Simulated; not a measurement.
Values are calculated unless marked as measured or tabulated.
Rn II, configuration [Xe] 4f14 5d10 6s1.75 6p5 7s0.25 (fractional occupations, a model configuration). Level of theory: scalar-relativistic Kohn-Sham, r2SCAN, spin-unpolarised, spherical densities, finite nucleus; meta-GGA in the generalised Kohn-Sham scheme; Fermi nuclear charge, rms radius 5.6915 fm (a radial shooting solver on a logarithmic mesh with Libxc functionals).

Normalised radial functions P(r) = r R(r), r in bohr:

```
   r/bohr * 5d, o 7s (the largest magnitude, 1.09, reaches the edge; | marks zero, & curves that meet)
 0.001546                             *o
 0.002518                             *o
 0.004069                             *o
 0.006629                             *o
   0.0108                             *o
  0.01759                             o*
  0.02866                            o| *
  0.04669                            o|    *
  0.07606                             o        *
   0.1229                             | o     *
   0.2002                        *   o|
   0.3262               *           o |
   0.5314                             |  o  *
   0.8657                             o                          *
     1.41                      o      |                 *
    2.297                             |o  *
    3.713                             *           o
    6.048                             *         o
    9.853                             * o
    16.05                             &
```

5d: eigenvalue -58.308 eV, 2 radial nodes at r = 0.171, 0.480 bohr, <r> = 1.07 bohr, 90 % of the charge inside 1.59 bohr. 7s: eigenvalue -5.641 eV, 6 radial nodes at r = 0.0173, 0.0702, 0.180, 0.400, 0.884, 2.18 bohr, <r> = 4.99 bohr, 90 % of the charge inside 7.25 bohr.

Timing: the run behind this needed 0.17 s (wall time) on one thread (processor not recorded).
